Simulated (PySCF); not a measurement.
C6H7 (SMILES [CH]1C=CC=CC1), doublet, geometry from GFN2-xTB, atoms displaced at random by about 0.08 Å a coordinate.

The PySCF input:
```python
from pyscf import gto, scf, dft

mol = gto.M(
    atom='''
C    -0.729931   -1.018369   -0.042237
C     0.598803   -1.199789    0.233226
C     1.475016   -0.151208    0.127273
C     0.929359    1.140367    0.031884
C    -0.414027    1.151682   -0.180500
C    -1.413887    0.130240   -0.210256
H    -1.361083   -1.993395    0.048263
H     1.071492   -2.376136    0.280362
H     2.506234   -0.336468    0.311116
H     1.472053    1.904162    0.027315
H    -0.715263    2.452307   -0.451703
H    -2.256600    0.387211    0.584272
H    -2.020641    0.096679   -0.954847
''',
    basis='sto-3g',
    charge=0,
    spin=1,
    verbose=4,
)

mf = dft.UKS(mol)
mf.xc = 'pbe0'
mf.kernel()
g = mf.nuc_grad_method()
grad = g.kernel()
```

Question: Give the <S^2> at the level PBE0/STO-3G, gradient (PySCF).

Answer: 0.830

Question: Predict the number of basis functions from PBE0/STO-3G, gradient.

Answer: 37

Question: What is the computed Mulliken (on the basis functions themselves) charges in atom order (PBE0/STO-3G, gradient)?

Answer: C1 -0.05, C2 -0.06, C3 -0.09, C4 -0.14, C5 0.00, C6 -0.22, H7 0.06, H8 0.06, H9 0.08, H10 0.11, H11 0.02, H12 0.10, H13 0.14

Question: Predict the HOMO energy from PBE0/STO-3G, gradient.

Answer: -2.97 eV

These values belong to the state on which the SCF converged, which isn't shown to be the lowest.
